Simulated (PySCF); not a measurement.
# Orbital energies and ionisation energy

SiH2Me(nBu), C₅H₁₄Si.
Cartesian coordinates in Å at the PBE0-D3(BJ)/def2-SVP level; atoms count from 1:
```xyz
20
C5H14Si angstrom
Si     0.640    1.866    0.682
H      0.651    1.938    2.180
H      2.070    1.828    0.233
C     -0.201    3.395   -0.021
H     -1.251    3.454    0.305
H     -0.186    3.380   -1.122
H      0.309    4.312    0.311
C     -0.230    0.287    0.129
C      0.415   -1.002    0.635
C     -0.310   -2.282    0.222
C     -0.311   -2.547   -1.276
H     -1.283    0.342    0.463
H     -0.265    0.301   -0.975
H      1.461   -1.053    0.283
H      0.476   -0.971    1.737
H      0.157   -3.136    0.741
H     -1.351   -2.240    0.590
H     -0.802   -3.503   -1.514
H     -0.843   -1.760   -1.833
H      0.717   -2.594   -1.672
```

Level: wB97X-D/def2-SVPD (PySCF). Frontier orbitals with their largest atomic shares (Löwdin; up to four atoms above 4 %):

```tsv
orbital	ε (eV)	main atoms
HOMO−3	-11.05	C10 21 %, C9 18 %, H17 13 %, H14 11 %
HOMO−2	-10.81	Si1 32 %, H3 26 %, H2 13 %, C8 8 %
HOMO−1	-10.71	C4 23 %, Si1 21 %, H2 13 %, C8 10 %
HOMO	-10.02	?
LUMO	2.20	Si1 31 %, C4 14 %, C8 7 %, H6 5 %
LUMO+1	2.47	C4 10 %, Si1 10 %, C11 10 %, C9 8 %
LUMO+2	2.86	Si1 19 %, H2 10 %, H3 9 %, C11 8 %
```

Question: What vertical ionisation energy does ΔSCF give, and how far is −ε(HOMO) from it?

Answer: ΔSCF: 10.15 eV (979 kJ/mol; threshold wavelength 122 nm); ⟨S²⟩ of the doublet left behind is 0.754, against 0.75 for a pure doublet. −ε(HOMO) is 10.02 eV, 0.13 eV below it. In exact Kohn–Sham theory the two would be equal; wB97X-D (range-separated hybrid) comes within 0.13 eV of that here. Holes in the HOMO−1 and HOMO−2 were tried too where these lie within 1.2 eV of the HOMO; the lowest converged state counts.

Question: On which atoms does the HOMO lie?

Answer: C8 (carbon bonded to C, Si and 2 H) 30 %, Si1 (silicon bonded to 2 C and 2 H) 18 %, C10 (carbon bonded to 2 C and 2 H) 12 %, C9 (carbon bonded to 2 C and 2 H) 11 %, so no atom holds as much as 40 %. The HOMO−1 lies 0.69 eV lower.

Question: What kinetic energy would electrons from this vertical process carry with He II light (40.814 eV)?

Answer: 40.81 − 10.15 = 30.66 eV.

Question: How many of the 10 lowest singlet excitations (vertical TDDFT, same level) lie below the ionisation energy?

Answer: All 10; they run from 8.11 to 9.29 eV.

Question: What total energies stand behind the ΔSCF value?

Answer: E(N) = -488.18113 Eh and E(N − 1) = -487.80816 Eh at the same geometry, 0.37297 Eh apart.

Isolated species at its PBE0-D3(BJ)/def2-SVP geometry (one conformer only).

Note: wB97X-D ran without an empirical dispersion term, which enters the total energy and its gradient alone.

The TDDFT wB97X-D/def2-SVPD run behind this (20 atoms in its input) took 9.4 min (wall time) on one thread of AMD EPYC, with a peak memory of 1.3 GiB. The host was shared with other jobs.
